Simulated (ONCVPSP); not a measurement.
Plane-wave convergence, ONCV potential for Al

- Element: Al (Z = 13)
- Generator: ONCVPSP 4.0.1
- Type: optimised norm-conserving Vanderbilt (ONCV)
- Functional: LDA (Perdew-Wang 92)
- Relativity: scalar-relativistic
- Frozen core: [He]
- Valence charge: 11
- Reference configuration: 2s2 2p6 3s2 3p1
- Partial waves: 2s+3s: rc 1.25 bohr, ncon 4, nbas 7, qcut 10.5 1/bohr, 2 projectors; 2p+3p: rc 0.95 bohr, ncon 4, nbas 9, qcut 17.9 1/bohr, 3 projectors, debl 2.4 Ha; d scattering state at 0.46 Ha: rc 1.30 bohr, ncon 4, nbas 7, qcut 8 1/bohr, 2 projectors, debl 0.6 Ha
- Local potential: polynomial inside 0.65 bohr (lpopt 5, dvloc0 0 Ha)
- Core correction: Teter function, fcfact 2, rcfact 1.35

For each optimised wave give the share of its norm inside rc, the residual kinetic energy above qcut (Ha) and the cutoffs (Ha) for errors of 10, 1, 0.1 and 0.01 mHa per electron.

| wave | norm inside rc | residual KE | 10 mHa | 1 mHa | 0.1 mHa | 0.01 mHa |
| --- | --- | --- | --- | --- | --- | --- |
| 2s | 0.970 | 1.7e-08 | 20.7 | 28.1 | 34.8 | 40.9 |
| 3s | 0.062 | 1.3e-07 | 13.5 | 20.0 | 25.6 | 30.3 |
| 2p | 0.869 | 1.6e-08 | 83.8 | 103.1 | 119.4 | 132.8 |
| 3p | 0.019 | 3.2e-09 | 54.5 | 80.2 | 101.7 | 119.8 |
| p projector 3 | 0.052 | 3.9e-08 | 72.4 | 96.3 | 116.3 | 132.9 |
| d projector 1 | 0.070 | 3.8e-05 | 10.6 | 20.2 | 28.3 | 58.6 |
| d projector 2 | 0.088 | 7.1e-05 | 13.2 | 22.9 | 30.8 | 51.2 |

The occupied waves need 103 Ha and 119 Ha for 1 and 0.1 mHa. 1 of 4 tests not solved or not reliable.

Run time: the ONCVPSP run behind this took 9.1 s (wall time) on one thread (processor not recorded).
